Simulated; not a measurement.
Consider the substitution at a C–Ga bond: `O[SiH2][CH2][GaH2]` + NH₃ → `NC[SiH2]O` + `[GaH3]`.

Isolated molecules relaxed with PBE0-D4/def2-TZVP; ΔE leaves out vibrations. CCSD(T)/CBS is the MP2 limit (def2-TZVPP, def2-QZVPP) plus CCSD(T) − MP2 in def2-TZVPP, frozen cores. This one scheme is used for every species. Functionals use def2-TZVPP. B3LYP here is the variant with VWN-RPA as its local correlation; programs differ in this. For Ga outer-core shells are correlated without core-valence functions, which leaves a few kJ/mol of doubt a bond. Scalar relativity is left out up to krypton. Each species was taken in one conformer, which may not be the lowest. Close contacts that the SMILES don't draw, and that count in the energies: Ga···O 2.24 Å in `O[SiH2][CH2][GaH2]`.

Is it downhill or uphill in electronic energy at CCSD(T)/CBS, and by how much? (An estimate is asked.)

The program gave: Uphill: ΔE = +1.33 eV.

What do these levels give: B3LYP-D4, r2SCANh-D4, BHLYP-D4, B3LYP, CAM-B3LYP, HF/CBS(def2)? (Estimate.)

The calculation gave: B3LYP-D4 1.17, r2SCANh-D4 1.28, BHLYP-D4 1.21, B3LYP 1.11, CAM-B3LYP 1.12, HF/CBS(def2) 1.02 eV.

What do rigid-rotor, harmonic-oscillator terms from PBE0-D4/def2-TZVP frequencies (298.15 K, 1 bar) make of the CCSD(T)/CBS value? (Estimate.)

The calculation gave: ΔZPE = -0.03 eV, ΔH = +1.28 eV, ΔS = -3 J/(mol·K), ΔG = +1.29 eV.

Largest T1 diagnostic among the species: 0.013.

In def2-TZVPP, CCSD(T) changes the Hartree–Fock value by +0.27 eV (the triples alone add +0.03 eV) and MP2 changes it by +0.35 eV. From PBE to PBE0 (25 % exact exchange), in def2-TZVPP and without D4, ΔE moves by +0.03 eV. The D4 term adds +0.07 eV with B3LYP and +0.03 eV with PBE0; it sums over pairs of atoms, weighted by their polarisabilities, and B3LYP, whose exchange is more repulsive, gets the larger term.

Wall-clock times of runs on species here (4 to 11 atoms): PBE0-D4/def2-TZVPP single point (4 runs), 0.46 to 5.5 s each on 2 threads; PBE0-D4/def2-TZVP vibrational analysis (4 runs), 7.5 s to 2.5 min each on 2 threads, plus one NVIDIA H100 GPU for one of the runs. They ran on AMD EPYC 7R13 or Arm Neoverse V2 (where recorded). Some hosts and some GPUs were shared, and the program was a development build.
